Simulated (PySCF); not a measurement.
**Löwdin shares of the frontier orbitals**

C₄H₁₃NSi₂.
Structure used (PBE0-D3(BJ)/def2-SVP), in Å, numbered top down from 1:
```xyz
20
C4H13NSi2 angstrom
Si     3.5120    0.8695    0.0503
Si     2.0177   -0.9396   -0.0188
N      0.4018   -0.3158   -0.0918
C     -0.7616   -1.0868   -0.4800
C     -1.7858   -0.0232   -0.9064
C     -1.3337    1.2652   -0.1864
C     -0.0920    0.8466    0.6150
H      3.1948    1.8460   -1.0389
H      3.4329    1.5871    1.3619
H      4.9168    0.3872   -0.1317
H      2.2391   -1.7673   -1.2464
H      2.3127   -1.8365    1.1559
H     -0.5154   -1.7980   -1.2844
H     -1.1627   -1.6802    0.3691
H     -1.7586    0.1162   -1.9967
H     -2.8110   -0.3208   -0.6416
H     -2.1135    1.6866    0.4646
H     -1.0664    2.0403   -0.9192
H     -0.3781    0.6043    1.6606
H      0.6708    1.6408    0.6675
```

Theory: TDDFT CAM-B3LYP/def2-SVPD, vertical, gas phase, core orbitals frozen in the response (PySCF).

Kohn–Sham orbitals with the atoms that hold most of them (Löwdin shares over 4%, at most four atoms; ? is withheld):

```
orbital  ε (eV)                               atoms
 HOMO-3  -10.67  Si2 23%, Si1 18%, H11 14%, H12 12%
 HOMO-2  -10.46     C5 18%, C6 17%, H15 10%, C4 10%
 HOMO-1   -9.43                                   ?
   HOMO       ?                                   ?
   LUMO    1.04     Si2 23%, Si1 13%, C4 7%, H11 7%
 LUMO+1    1.23      Si1 41%, Si2 12%, H8 9%, H9 8%
 LUMO+2    1.54  Si2 26%, Si1 25%, H10 10%, H12 10%
```

(1) Give the leading atoms of the HOMO.

(2) Which atoms hold the HOMO-1, and with what shares?

(3) What is the HOMO energy, and the HOMO–LUMO gap?

Answers

(1) N3 (bonded to 2 C and Si) 52%; Si2 (bonded to N, Si and 2 H) 9%; C7 (bonded to C, N and 2 H) 8%; C4 (bonded to C, N and 2 H) 8%. By element: nitrogen 52%, carbon 16% or more, silicon 9% or more.

(2) Si1 (bonded to Si and 3 H) 32%; Si2 (bonded to N, Si and 2 H) 30%; H11 (bonded to Si) 6%; N3 (bonded to 2 C and Si) 6%. By element: silicon 63%, hydrogen 6% or more, nitrogen 6%.

(3) ε(HOMO) = -7.70 eV; the gap is 8.74 eV (0.3213 hartree).

**Question.** How does S1 compare with the orbital gap of 8.74 eV?

**Answer.** S1 is at 5.56 eV (f = 0.013), 3.18 eV below the gap, made of HOMO→LUMO (90%). 

**Question.** Give energy, strength and leading configuration of S1 and S2, and follow the Löwdin shares of the leading atoms from the occupied to the empty orbital.

**Answer.** 
- S1 (5.56 eV, f 0.013), HOMO→LUMO (90%): N3 52% → at most 8%, Si2 9% → 23%, Si1 at most 8% → 13%
- S2 (6.32 eV, f 0.012), HOMO→LUMO+1 (71%): N3 52% → at most 9%, Si2 9% → 12%, Si1 at most 8% → 41%

Löwdin shares depend on the basis, the more so with diffuse functions.

One conformer stands for the species.

The TDDFT CAM-B3LYP/def2-SVPD run behind this (20 atoms in its input) took 2.1 min (wall time) on one thread (processor not recorded).
